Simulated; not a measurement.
A set of 12 reactions (substitution), with CCSD(T)/CBS values in kJ/mol:

```csv
reaction,ΔE
`C[O][Al]1[CH2][NH]1` + `C=CN[SiH3]` → `C=CN(C)[SiH3]` + `[OH][Al]1[CH2][NH]1`,-40.5
`C[CH2][Zn][CH2]C` + `C=C(N)N` → `C=C(N)NC` + `C[CH2][Zn][CH3]`,14.3
`FC[SiH2]I` + `CBS` → `CBSCF` + `[SiH3]I`,22.5
`[CH3][Ge][Cl]` + `F[SiH](S)S` → `CS[SiH](F)S` + `[Cl][GeH]`,57.6
`C[N](C)[ZnH]` + `NC[TeH]` → `CNC[TeH]` + `C[NH][ZnH]`,-4.8
`C[CH2][ZnH]` + NH₃ → `N[CH2][ZnH]` + CH₄,38.7
`CNC[SiH2]Cl` + `[CH3][GaH][NH2]` → `C[NH][GaH][CH3]` + `NC[SiH2]Cl`,7.6
`CC(C)=O` + `[SiH3][TeH]` → `CC(=O)[Te][SiH3]` + CH₄,-17.8
`F[CH]([SiH3])[GeH3]` + NH₃ → `N[CH](F)[GeH3]` + SiH₄,20.9
`BC[SiH2]Cl` + HCl → `BCCl` + `[SiH3]Cl`,91.5
`FC([SiH3])S` + CH₃NH₂ → `CNC([SiH3])S` + H–F,-36.2
`FC1[SiH2]S1` + `O[SiH3]` → `[SiH3]OC1[SiH2]S1` + H–F,-9.1
```

Gas-phase electronic energies from the program, PBE0-D4/def2-TZVP geometries. CBS: MP2 limit from def2 TZ/QZ plus the TZ coupled-cluster correction, frozen cores. This one scheme is used for every species. Functionals use def2-TZVPP. Elements past krypton have def2 core potentials. For Ga, Ge, I, Te outer-core shells are correlated without core-valence functions, which leaves a few kJ/mol of doubt a bond. Scalar relativity is left out up to krypton. Each species was taken in one conformer, which may not be the lowest.

Give the mean, mean absolute and largest difference (level minus CCSD(T)/CBS, kJ/mol) for: PBE-D4, r2SCAN-D4, PBE0-D4, B2PLYP, PBE, r2SCAN, PBE0, MP2/def2-TZVPP, SCS-MP2/def2-TZVPP, CCSD/def2-TZVPP, CCSD(T)/def2-TZVPP, HF/def2-QZVPP, SCS-MP2/def2-QZVPP, HF/CBS(def2). (Best estimate.)

Computed: 
```csv
level,mean,mean absolute,largest
PBE-D4,-1.1,5.7,-15.1
r2SCAN-D4,1.1,5.1,16.9
PBE0-D4,0.0,3.0,7.3
B2PLYP,1.1,5.1,16.4
PBE,0.7,7.5,22.1
r2SCAN,1.6,5.5,19.7
PBE0,1.7,5.6,15.6
MP2/def2-TZVPP,-1.4,3.5,-9.7
SCS-MP2/def2-TZVPP,-0.4,1.6,-6.0
CCSD/def2-TZVPP,1.8,3.3,13.4
CCSD(T)/def2-TZVPP,0.3,1.7,-5.4
HF/def2-QZVPP,5.0,13.6,36.7
SCS-MP2/def2-QZVPP,-0.6,0.9,-3.0
HF/CBS(def2),5.0,13.6,36.8
```

The largest T1 diagnostic in the set is 0.015, for `C[NH][ZnH]` (customary mark 0.02).

CCSD(T)/CBS is a level of theory with its own doubt, and the functionals carry their triple-zeta basis error, so these figures describe this set and don't rank the functionals.

Wall times of runs on species here (2 to 15 atoms): PBE-D4/def2-TZVPP single point (45 runs), 0.2 to 6 s each on 2 to 4 threads, plus one NVIDIA H100 GPU for one of the runs; r2SCAN-D4/def2-TZVPP single point (45 runs), 0.5 to 15 s each on 2 to 4 threads, plus one NVIDIA H100 GPU for one of the runs; PBE0-D4/def2-TZVP relaxation (45 runs), 0.65 to 79 s each on 2 to 4 threads, plus one NVIDIA H100 GPU for 3 of the runs; PBE0-D4/def2-TZVP vibrational analysis (35 runs), 1.2 s to 3.8 min each on 2 to 4 threads, plus one NVIDIA H100 GPU for 3 of the runs. They ran on various AMD EPYC, Arm Neoverse and Intel Xeon processors (where recorded). Some hosts and some GPUs were shared, and the program was a development build.
